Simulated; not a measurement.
Candidate structures and what became of them. [PH3]+. Multiplicity 2 throughout.

Calculation: frozen-core CCSD(T)/def2-TZVP, unrestricted as run.

```
                               start                                                                           first stationary point                                final structure  point group  ΔE (kcal/mol)
-  ---------------------------------  -----------------------------------------------------------------------------------------------  ---------------------------------------------  -----------  -------------
A                           T-shaped  first-order saddle (D3h; trigonal planar; against the end: another conformation or arrangement)  same bonds, pyramidal, angles summing to 340°          C3v            0.0
B                    trigonal planar  first-order saddle (D3h; trigonal planar; against the end: another conformation or arrangement)  same bonds, pyramidal, angles summing to 340°          C3v            0.0
C  pyramidal, angles summing to 284°                                                                                          minimum  same bonds, pyramidal, angles summing to 340°          C3v            0.0
```

A symmetric start tends to keep its symmetry and may stop on a saddle point; such points were followed down their imaginary modes. ΔE is the electronic energy of the final structure above the lowest one found. Bonds are judged by distance (1.2 times the sum of covalent radii, 1.32 for bridging hydrogen, 1.5 where pieces are held stiffly; atoms across a flat four-ring of two O, N, S or halogen bridges, and doubly bridged s-block atoms, are not joined). A few starts can't show that the lowest structure is among them.
